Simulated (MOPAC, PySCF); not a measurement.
C$_{3}$H$_{5}$N, SMILES `C#CCN`, neutral singlet in the gas phase. 

Cartesian coordinates (Å):
SMILES: C(N)C#C
```xyz
9

C      1.4258     1.3961     1.0559
C      0.5414     0.6222     0.8166
C     -0.5116    -0.3439     0.5235
N     -0.7064    -0.4967    -0.9228
H      2.2010     2.0907     1.2671
H     -1.4500     0.0150     0.9558
H     -0.2656    -1.2820     1.0426
H     -1.3950    -1.2179    -1.1039
H      0.1603    -0.7837    -1.3627
```
Charge 0, spin multiplicity 1.

All levels are single points at this geometry (B3LYP-D3(BJ)/def2-TZVP); Pople sets use spherical d functions. Orbital energies aren't observables, and empty levels follow the basis.

| level | HOMO (eV) | LUMO (eV) | gap (eV) | dipole (D) | vertical IE, Delta-SCF (eV) |
|---|---|---|---|---|---|
| B3LYP-D3(BJ)/def2-TZVP in PySCF | -6.88 | 0.26 | 7.14 | 1.61 | – |
| B3LYP/3-21G in PySCF | -5.89 | 1.36 | 7.25 | 1.78 | – |
| BP86/6-31G* in PySCF | -5.24 | 0.28 | 5.52 | 1.62 | – |
| SVWN5/6-31G* in PySCF | -5.16 | 0.17 | 5.33 | 1.67 | 8.88 |
| PM3 in MOPAC | -9.52 | 1.71 | 11.24 | 1.49 | – |
| PM7 in MOPAC | -9.76 | 1.48 | 11.24 | 2.31 | – |
